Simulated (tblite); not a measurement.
Problem. What does the GFN2-xTB structure of `C(F)(F)([Si@@H]1[SiH2]CCC1)F` look like in three dimensions?

Solution. 
```
atom  x, y, z in Å
F1    -3.328    1.332    0.505
C2    -2.545    0.499   -0.214
F3    -3.333   -0.534   -0.571
F4    -2.256    1.159   -1.358
Si5   -0.943   -0.035    0.763
C6    -0.042   -1.320   -0.328
C7     1.464   -1.121   -0.137
C8     1.873    0.335   -0.378
Si9    0.793    1.500    0.697
H10   -1.531   -0.637    1.967
H11   -0.310   -2.349   -0.090
H12   -0.291   -1.167   -1.381
H13    2.014   -1.776   -0.817
H14    1.734   -1.409    0.882
H15    1.729    0.570   -1.435
H16    2.937    0.454   -0.177
H17    0.606    2.801    0.052
H18    1.422    1.705    2.008
```

Orientation and origin are arbitrary. Atoms count from 1 in this order. The 5-membered ring Si5–C6–C7–C8–Si9 has internal angles of 92.0° to 111.5°; it is puckered, 0.21 Å rms from its mean plane, widest ring torsion 53°. The C–Si distances run from 1.911 Å (Si5–C6, drawn single) to 1.951 Å (C2–Si5, drawn single), a spread of 0.040 Å. Si9 (SiH2 silicon) has angles from 92.0° to 120.3°. Si5 (SiH silicon) has angles from 94.3° to 126.5°.

Bonds between heavy atoms (Å): F1–C2 1.350, C2–F3 1.348, C2–F4 1.352, C2–Si5 1.951, Si5–C6 1.911, C6–C7 1.531, C7–C8 1.531, C8–Si9 1.918, Si5–Si9 2.319.

Computed geometry: GFN2-xTB, gas phase.

Point group: C1 (no symmetry element, even within 0.4 Å). Its GFN2-xTB frequencies are all real (lowest 19 cm⁻¹). One conformer, not necessarily the lowest (C2–Si5–C6–C7 145°, Si5–C6–C7–C8 -53°, C6–C7–C8–Si9 53°, C7–C8–Si9–Si5 -26°). 3 starts were optimised and ended at 0.00, 0.10 and 0.12 kcal/mol (GFN2-xTB); the lowest of these is shown.

The run took 3.3 s wall, 2.6 s CPU on Intel Xeon at 2.50 GHz, one thread, shared host with 64 logical CPUs at a one-minute load of 63. That covers the optimisation of the geometry.
